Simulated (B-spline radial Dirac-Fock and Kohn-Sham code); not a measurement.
## Photoelectron lines of At³⁺ at 8890 eV

System: the At³⁺ ion in the configuration [Xe] 4f14 5d10 6s2 6p2.

The computed values come from a radial finite-basis atomic code: independent-particle photoionisation in a Dirac-Hartree-Slater potential with a Latter tail, all multipoles, thresholds from Dirac-Fock ΔSCF. The asymmetry parameter β is from the dipole term alone. Kinetic energies are from the vacuum level. Open shells are spread statistically over j, without multiplet splitting.

```
subshell  electrons  binding (eV)  kinetic (eV)  σ (kb)     β
      3s          2        4359.7        4530.3    5.81  1.89
   3p1/2          2        4041.1        4848.9    8.14  1.59
   3p3/2          4        3456.0        5434.0    14.9  1.69
   3d3/2          4        2943.3        5946.7    10.3  1.30
   3d5/2          6        2822.2        6067.8    13.4  1.20
      4s          2        1085.5        7804.5    1.69  1.90
   4p1/2          2         945.3        7944.7    2.07  1.65
   4p3/2          4         798.1        8091.9    3.61  1.76
   4d3/2          4         571.1        8318.9    2.13  1.34
   4d5/2          6         543.7        8346.3    2.75  1.19
   4f5/2          6         245.6        8644.4   0.314  0.80
   4f7/2          8         239.3        8650.7   0.381  0.77
      5s          2         238.4        8651.6   0.401  1.90
   5p1/2          2         186.4        8703.6   0.439  1.66
   5p3/2          4         156.7        8733.3   0.738  1.77
   5d3/2          4         79.76        8810.2   0.322  1.34
   5d5/2          6         75.82        8814.2   0.410  1.18
      6s          2         51.31        8838.7  0.0719  1.90
   6p1/2       0.67         39.49        8850.5  0.0219  1.66
   6p3/2       1.33         35.26        8854.7  0.0358  1.77
```

Branching ratios of the spin-orbit partners (statistical value in brackets): 3p 1.83 (2.00), 3d 1.30 (1.50), 4p 1.74 (2.00), 4d 1.29 (1.50), 4f 1.21 (1.33), 5p 1.68 (2.00), 5d 1.27 (1.50), 6p 1.63 (2.00).

Run: 5.8 s of CPU time on 1 thread of Neoverse-V1 (shared host), peak memory 0.49 GiB.
